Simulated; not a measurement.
Computed with an electronic-structure code on PBE0-D4/def2-TZVP structures; ΔE is electronic, products minus reactants. CBS: MP2 limit from def2 TZ/QZ plus the TZ coupled-cluster correction, frozen cores. This one scheme is used for every species. Functionals use def2-TZVPP. B3LYP here is the variant with VWN-RPA as its local correlation; programs differ in this. One conformer a species, not always the lowest.

`CNBOCF` + SiH₄ → `FCOB[SiH3]` + CH₃NH₂  (formal exchange of groups at a B–N bond)

`CNBOCF`:

```xyz
13

C     0.579   -2.023   -0.284
N     0.163   -0.677    0.028
B     0.586    0.468   -0.643
O     0.131    1.740   -0.334
C    -0.929    1.940    0.507
F    -0.633    1.526    1.795
H     1.130   -2.479    0.545
H     1.235   -2.002   -1.154
H    -0.274   -2.666   -0.520
H    -0.408   -0.596    0.856
H     1.372    0.391   -1.541
H    -1.811    1.368    0.193
H    -1.141    3.010    0.552
```

SiH₄:

```xyz
5

Si    0.000    0.000    0.000
H    -0.436    1.332    0.490
H     0.678    0.153   -1.312
H    -1.184   -0.882   -0.155
H     0.942   -0.603    0.977
```

`FCOB[SiH3]`:

Cartesian coordinates in Å:
```
F 1.733 -0.316 1.164
C 0.498 -0.832 1.439
O 0.001 -1.477 0.311
B -0.392 -0.791 -0.790
Si -0.386 1.230 -1.021
H -0.150 -0.004 1.741
H 0.605 -1.576 2.229
H -0.756 -1.487 -1.696
H 0.720 1.584 -1.954
H -1.666 1.652 -1.655
H -0.206 2.018 0.231
```

CH₃NH₂:

```xyz
7

C    -0.420   -0.311   -0.223
N     0.578    0.692    0.107
H    -0.433   -1.195    0.432
H    -0.260   -0.658   -1.246
H    -1.413    0.142   -0.191
H     1.508    0.295    0.073
H     0.441    1.035    1.049
```

```json
{"species": "`CNBOCF`", "B3LYP-D4 energy (Eh)": "-335.33550"}
{"species": "SiH₄", "B3LYP-D4 energy (Eh)": "-291.91967"}
{"species": "`FCOB[SiH3]`", "B3LYP-D4 energy (Eh)": "-531.28792"}
{"species": "CH₃NH₂", "B3LYP-D4 energy (Eh)": "-95.90760"}
```

Work out ΔE.

ΔE = (-531.28792) + (-95.90760) − (-335.33550) − (-291.91967) = 0.05965 Eh = +1.62 eV. CCSD(T)/CBS gives +1.58 eV.

Largest T1 diagnostic among the species: 0.014.

From PBE to PBE0 (25 % exact exchange), in def2-TZVPP and without D4, ΔE moves by +0.04 eV.

Wall times of runs on species here (5 to 13 atoms): PBE0-D4/def2-TZVPP single point (4 runs), 0.45 to 2 s each; B3LYP-D4/def2-TZVPP single point (4 runs), 0.65 to 3.2 s each; PBE0-D4/def2-TZVP relaxation (4 runs), 2 to 61 s each; PBE0-D4/def2-TZVP vibrational analysis (3 runs), 9 s to 2.7 min each; CCSD(T)/def2-TZVPP single point (4 runs), 1 s to 2.9 min each. They ran on 2 to 4 threads of Intel Xeon 6975P-C or virtual AMD Turin (where recorded). Some hosts were shared, so the times are rough. The program was a development build.
